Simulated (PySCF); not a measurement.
This PySCF input asks for the NMR shieldings of SMILES [SiH3]O[Si@]1([AsH2])OCC[SiH2]1, C2H11AsO2Si3; the geometry comes from GFN2-xTB.

```python
import basis_set_exchange as bse
import numpy as np
from pyscf import gto, dft
from pyscf.prop import nmr

atoms = """
Si    3.151182   -0.478158    0.011651
O     1.551711   -0.394605   -0.202783
Si    0.226346    0.578642   -0.257045
As    0.897863    2.780510   -0.445027
O    -0.503784    0.632543    1.215516
C    -1.378914   -0.402786    1.570932
C    -2.379109   -0.706357    0.454561
Si   -1.403473   -0.783445   -1.194882
H     3.517954   -1.701068   -0.697998
H     3.752405    0.722484   -0.584814
H     3.424685   -0.543275    1.447787
H     1.544384    2.497231   -1.774478
H    -0.353638    3.180814   -1.179275
H    -1.890412   -0.088765    2.487085
H    -0.791044   -1.301857    1.795859
H    -2.924635   -1.614281    0.704975
H    -3.106491    0.105865    0.410441
H    -2.266141   -0.287637   -2.277724
H    -1.078693   -2.186605   -1.492243
"""
names = dict.fromkeys(["Si", "O", "As", "C", "H"], "pcSseg-1")
basis = {el: gto.basis.parse(bse.get_basis(n, elements=[el], fmt="nwchem")) for el, n in names.items()}
mol = gto.M(atom=atoms, basis=basis, charge=0, verbose=0)
mf = dft.RKS(mol, xc="PBE0")
mf.grids.level = 2
mf.grids.alignment = dft.numint.BLKSIZE   # the property module wants whole blocks of grid points
mf.conv_tol = 1e-9
mf.kernel()

calc = nmr.RKS(mf)   # GIAO
C = mf.mo_coeff
Co = C[:, mf.mo_occ > 0]
resp = mf.gen_response(singlet=True, hermi=2)
def vind(x):   # induced exchange potential for any number of trial vectors
    d = np.einsum("pi,xij,qj->xpq", C, 2 * x.reshape(-1, C.shape[1], Co.shape[1]), Co, optimize=True)
    return np.einsum("xpq,pi,qj->xij", resp(d - d.transpose(0, 2, 1)), C, Co, optimize=True).ravel()
mo1, _ = nmr.rhf.solve_mo1(calc, with_cphf=vind)
sigma = calc.kernel(mo1)
for i, s in enumerate(sigma):   # ppm
    w = np.linalg.eigvalsh((s + s.T) / 2)
    print("%2d %-2s iso %8.1f  s11 %8.1f  s22 %8.1f  s33 %8.1f" % (i, mol.atom_pure_symbol(i), w.mean(), *w))
```

Q: Give the expected output.

A: 
```
 0 Si iso    393.9  s11    356.0  s22    364.7  s33    460.9
 1 O  iso    261.5  s11    187.6  s22    269.5  s33    327.2
 2 Si iso    325.6  s11    289.0  s22    337.1  s33    350.7
 3 As iso   1985.5  s11   1855.2  s22   2014.9  s33   2086.5
 4 O  iso    209.9  s11    127.8  s22    211.1  s33    290.9
 5 C  iso    119.6  s11     81.0  s22    113.4  s33    164.3
 6 C  iso    169.0  s11    149.7  s22    165.5  s33    191.7
 7 Si iso    427.0  s11    400.8  s22    420.8  s33    459.3
 8 H  iso     26.7  s11     22.8  s22     24.8  s33     32.5
 9 H  iso     26.6  s11     22.2  s22     26.8  s33     30.9
10 H  iso     26.6  s11     22.8  s22     24.8  s33     32.1
11 H  iso     29.9  s11     22.6  s22     25.1  s33     42.0
12 H  iso     30.0  s11     22.6  s22     24.9  s33     42.5
13 H  iso     27.0  s11     21.1  s22     26.7  s33     33.3
14 H  iso     27.7  s11     22.1  s22     27.1  s33     33.9
15 H  iso     30.3  s11     25.5  s22     27.3  s33     38.2
16 H  iso     30.6  s11     25.9  s22     28.0  s33     37.8
17 H  iso     28.1  s11     25.2  s22     25.3  s33     34.0
18 H  iso     27.9  s11     24.4  s22     25.3  s33     33.9
```

These numbers come from an equivalent density-fitted implementation of the same equations, which agrees with the script to about 0.01 ppm for H and up to a few tenths of a ppm for heavy atoms, so last digits may differ.

Relativistic effects, spin–orbit coupling among them, are left out; they matter for As and for the light atoms bonded to it.

Size and cost of the density-fitted run: 236 basis functions, 2.2 min wall time on 1 thread of an Arm Neoverse N1, shared host; peak memory 1.1 GiB.
